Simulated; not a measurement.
**Ligand exchange: C2H7FSi + CH5N → C2H9NSi + CH3F**

Species: C2H7FSi `CC[SiH2]F`, singlet; CH5N (methylamine) `CN`, singlet; C2H9NSi `CC[SiH2]N`, singlet; CH3F (fluoromethane) `CF`, singlet. The partners trade F for NH2: Si–F and C–NH2 bonds give way to Si–NH2 and C–F.

Shapes, held fixed at every level: PBE0-D4/def2-TZVP. Flexible molecules stand in one conformer, not always the lowest. Programs: an electronic-structure code. The zero-point and thermal change to 298 K, harmonic and unscaled (PBE0-D4/def2-TZVP), is -3.5 kJ/mol.

```json
{"level": "PBE0-D4/def2-TZVPP", "kind": "global hybrid", "ΔH(298 K) (kJ/mol)": "+93.5", "less CCSD(T)/CBS estimate": "-6.0"}
{"level": "wB97M-V/def2-TZVPP", "kind": "range-separated hybrid", "ΔH(298 K) (kJ/mol)": "+95.3", "less CCSD(T)/CBS estimate": "-4.2"}
{"level": "wB97X-V/def2-TZVPP", "kind": "range-separated hybrid", "ΔH(298 K) (kJ/mol)": "+95.1", "less CCSD(T)/CBS estimate": "-4.4"}
{"level": "MP2/def2-TZVPP", "kind": "perturbation theory", "ΔH(298 K) (kJ/mol)": "+101.1", "less CCSD(T)/CBS estimate": "+1.6"}
{"level": "CCSD(T)/def2-SVP", "kind": "coupled cluster or CI", "ΔH(298 K) (kJ/mol)": "+96.8", "less CCSD(T)/CBS estimate": "-2.7"}
{"level": "CCSD/def2-SVP", "kind": "coupled cluster or CI", "ΔH(298 K) (kJ/mol)": "+97.3", "less CCSD(T)/CBS estimate": "-2.2"}
{"level": "CCSD(T)/def2-TZVPP", "kind": "coupled cluster or CI", "ΔH(298 K) (kJ/mol)": "+97.7", "less CCSD(T)/CBS estimate": "-1.8"}
{"level": "CCSD(T)/CBS estimate", "kind": "coupled cluster or CI", "ΔH(298 K) (kJ/mol)": "+99.5", "less CCSD(T)/CBS estimate": "0.0"}
```

The highest level, CCSD(T)/CBS estimate, gives ΔH(298 K) = +99.5 kJ/mol; the levels span +93.5 to +101.1. The column of differences is taken from that level and isn't an error. No measured value is set beside it here. The CBS estimate extrapolates MP2 from def2-TZVPP and def2-QZVPP and adds CCSD(T) − MP2 in the triple-zeta set, cores frozen.

Timing: 24 of the runs behind this (inputs of 5 to 13 atoms) needed 0.25 s to 2.2 min of wall time each (median 4.1 s), on 2 to 4 threads of AMD EPYC 7R13 or Arm Neoverse V1 (where recorded), plus one NVIDIA H100 GPU for 2 of the runs. Among them: PBE0-D4/def2-TZVPP single point (4 runs), 0.55 to 3 s each on 2 to 4 threads; PBE0-D4/def2-TZVP vibrational analysis (4 runs), 7.5 s to 2.2 min each on 2 to 4 threads, plus one NVIDIA H100 GPU for one of the runs. Each time covers all that its run computed. Some hosts and some GPUs were shared, so the times are rough. The program was a development build.
